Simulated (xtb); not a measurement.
xtb input (GFN2-xTB):

```bash
xtb mol.xyz --gfn 2 --sp --chrg 0 --uhf 0
```
mol.xyz:
```
9

C     -1.90578204     0.00041963    -0.45091921
O     -0.68991202     0.74822157    -0.26955687
C      0.38849616     0.04103204     0.08607662
F      0.71824651    -0.90422339    -0.82352320
F      1.41867592     0.87366117     0.21145327
F      0.22496617    -0.60787866     1.26157132
H     -2.19418103    -0.48907061     0.47883213
H     -1.78599489    -0.73429387    -1.24656947
H     -2.65381005     0.73484971    -0.73226473
```

Output:

```
           -------------------------------------------------
          |                Calculation Setup                |
           -------------------------------------------------

           -------------------------------------------------
          |                 G F N 2 - x T B                 |
           -------------------------------------------------

        Reference                      10.1021/acs.jctc.8b01176
      * Hamiltonian:
        H0-scaling (s, p, d)           1.850000    2.230000    2.230000
        zeta-weighting                 0.500000
      * Dispersion:
        s8                             2.700000
        a1                             0.520000
        a2                             5.000000
        s9                             5.000000
      * Repulsion:
        kExp                           1.500000    1.000000
        rExp                           1.000000
      * Coulomb:
        alpha                          2.000000
        third order                    shell-resolved
        anisotropic                    true
        a3                             3.000000
        a5                             4.000000
        cn-shift                       1.200000
        cn-exp                         4.000000
        max-rad                        5.000000

          ...................................................
          :                      SETUP                      :
          :.................................................:
          :  # basis functions                  27          :
          :  # atomic orbitals                  27          :
          :  # shells                           15          :
          :  # electrons                        38          :
          :  max. iterations                   250          :
          :  Hamiltonian                  GFN2-xTB          :
          :  restarted?                      false          :
          :  GBSA solvation                  false          :
          :  PC potential                    false          :
          :  electronic temp.          300.0000000     K    :
          :  accuracy                    1.0000000          :
          :  -> integral cutoff          0.2500000E+02      :
          :  -> integral neglect         0.1000000E-07      :
          :  -> SCF convergence          0.1000000E-05 Eh   :
          :  -> wf. convergence          0.1000000E-03 e    :
          :  Broyden damping             0.4000000          :
          :  net charge                          0          :
          :  unpaired electrons                  0          :
          ...................................................

 iter      E             dE          RMSdq      gap      omega  full diag
   1    -24.1232972 -0.241233E+02  0.523E+00   12.30       0.0  T
   2    -24.1900976 -0.668003E-01  0.278E+00   11.90       1.0  T
   3    -24.1918261 -0.172849E-02  0.136E+00   11.95       1.0  T
   4    -24.1924224 -0.596373E-03  0.115E-01   11.92       1.0  T
   5    -24.1924340 -0.116131E-04  0.529E-02   11.93       1.0  T
   6    -24.1924353 -0.120985E-05  0.128E-02   11.93       2.6  T
   7    -24.1924354 -0.150104E-06  0.372E-03   11.93       9.0  T
   8    -24.1924354 -0.632875E-08  0.911E-04   11.93      36.6  T
   9    -24.1924354 -0.232335E-08  0.255E-04   11.93     130.8  T

   *** convergence criteria satisfied after 9 iterations ***

         #    Occupation            Energy/Eh            Energy/eV
      -------------------------------------------------------------
         1        2.0000           -0.8991650             -24.4675
       ...           ...                  ...                  ...
        13        2.0000           -0.5608243             -15.2608
        14        2.0000           -0.5561656             -15.1340
        15        2.0000           -0.5538457             -15.0709
        16        2.0000           -0.5533706             -15.0580
        17        2.0000           -0.5517801             -15.0147
        18        2.0000           -0.5099781             -13.8772
        19        2.0000           -0.4867029             -13.2439 (HOMO)
        20                         -0.0482084              -1.3118 (LUMO)
        21                          0.0429459               1.1686
        22                          0.0518958               1.4122
        23                          0.0937853               2.5520
        24                          0.1194353               3.2500
       ...                                ...                  ...
        27                          0.2370049               6.4492
      -------------------------------------------------------------
                  HL-Gap            0.4384945 Eh           11.9320 eV
             Fermi-level           -0.2674557 Eh           -7.2778 eV

 SCC (total)                   0 d,  0 h,  0 min,  0.004 sec
 SCC setup                      ...        0 min,  0.000 sec (  1.531%)
 Dispersion                     ...        0 min,  0.000 sec (  0.748%)
 classical contributions        ...        0 min,  0.000 sec (  0.260%)
 integral evaluation            ...        0 min,  0.001 sec ( 15.484%)
 iterations                     ...        0 min,  0.002 sec ( 46.855%)
 molecular gradient             ...        0 min,  0.001 sec ( 31.994%)
 printout                       ...        0 min,  0.000 sec (  2.934%)

         :::::::::::::::::::::::::::::::::::::::::::::::::::::
         ::                     SUMMARY                     ::
         :::::::::::::::::::::::::::::::::::::::::::::::::::::
         :: total energy             -24.091579062138 Eh    ::
         :: gradient norm              0.023985748139 Eh/a0 ::
         :: HOMO-LUMO gap             11.932043065623 eV    ::
         ::.................................................::
         :: SCC energy               -24.192434333419 Eh    ::
         :: -> isotropic ES            0.063332765502 Eh    ::
         :: -> anisotropic ES         -0.000337052379 Eh    ::
         :: -> anisotropic XC         -0.020235806304 Eh    ::
         :: -> dispersion             -0.003785956478 Eh    ::
         :: repulsion energy           0.100855271281 Eh    ::
         :: add. restraining           0.000000000000 Eh    ::
         :: total charge              -0.000000000000 e     ::
         :::::::::::::::::::::::::::::::::::::::::::::::::::::

           -------------------------------------------------
          |                Property Printout                |
           -------------------------------------------------

    * Orbital Energies and Occupations

         #    Occupation            Energy/Eh            Energy/eV
      -------------------------------------------------------------
         1        2.0000           -0.8991650             -24.4675
       ...           ...                  ...                  ...
         7        2.0000           -0.6539693             -17.7954
         8        2.0000           -0.6531472             -17.7730
         9        2.0000           -0.6313347             -17.1795
        10        2.0000           -0.5827386             -15.8571
        11        2.0000           -0.5796751             -15.7738
        12        2.0000           -0.5610316             -15.2664
        13        2.0000           -0.5608243             -15.2608
        14        2.0000           -0.5561656             -15.1340
        15        2.0000           -0.5538457             -15.0709
        16        2.0000           -0.5533706             -15.0580
        17        2.0000           -0.5517801             -15.0147
        18        2.0000           -0.5099781             -13.8772
        19        2.0000           -0.4867029             -13.2439 (HOMO)
Note: The following floating-point exceptions are signalling: IEEE_DENORMAL
normal termination of xtb
        20                         -0.0482084              -1.3118 (LUMO)
        21                          0.0429459               1.1686
        22                          0.0518958               1.4122
        23                          0.0937853               2.5520
        24                          0.1194353               3.2500
        25                          0.1375134               3.7419
        26                          0.1760822               4.7914
        27                          0.2370049               6.4492
      -------------------------------------------------------------
                  HL-Gap            0.4384945 Eh           11.9320 eV
             Fermi-level           -0.2674557 Eh           -7.2778 eV

     #   Z          covCN         q      C6AA      α(0)
     1   6 C        3.650     0.023    20.499     6.504
     2   8 O        1.703    -0.288    18.777     5.851
     3   6 C        3.234     0.620    16.597     6.612
     4   9 F        0.788    -0.212    11.364     3.982
     5   9 F        0.789    -0.179    11.016     3.921
     6   9 F        0.788    -0.212    11.364     3.982
     7   1 H        0.925     0.075     2.036     2.231
     8   1 H        0.925     0.075     2.036     2.231
     9   1 H        0.925     0.098     1.799     2.098

 Mol. C6AA /au·bohr⁶  :        728.970113
 Mol. C8AA /au·bohr⁸  :      14669.518005
 Mol. α(0) /au        :         37.410990

Wiberg/Mayer (AO) data.
largest (>0.10) Wiberg bond orders for each atom

 ---------------------------------------------------------------------------
     #   Z sym  total        # sym  WBO       # sym  WBO       # sym  WBO
 ---------------------------------------------------------------------------
     1   6 C    3.893 --     7 H    0.981     8 H    0.981     9 H    0.978
                             2 O    0.926
     2   8 O    2.145 --     3 C    1.059     1 C    0.926
     3   6 C    3.882 --     2 O    1.059     5 F    0.961     6 F    0.922
                             4 F    0.922
     4   9 F    1.069 --     3 C    0.922
     5   9 F    1.101 --     3 C    0.961
     6   9 F    1.069 --     3 C    0.922
     7   1 H    0.994 --     1 C    0.981
     8   1 H    0.994 --     1 C    0.981
     9   1 H    0.990 --     1 C    0.978
 ---------------------------------------------------------------------------

Topologies differ in total number of bonds
Writing topology from bond orders to xtbtopo.mol

molecular dipole:
                 x           y           z       tot (Debye)
 q only:       -1.166      -0.082      -0.264
   full:       -1.161      -0.153      -0.253       3.045
molecular quadrupole (traceless):
                xx          xy          yy          xz          yz          zz
 q only:        4.387       0.481      -2.518       1.489       0.159      -1.868
  q+dip:        3.490      -0.328      -2.522       1.163       0.106      -0.968
   full:        3.925       0.119      -2.591       1.294       0.167      -1.334

           -------------------------------------------------
          | TOTAL ENERGY              -24.091579062138 Eh   |
          | GRADIENT NORM               0.023985748139 Eh/α |
          | HOMO-LUMO GAP              11.932043065623 eV   |
           -------------------------------------------------

------------------------------------------------------------------------
------------------------------------------------------------------------
 total:
 SCF:
```
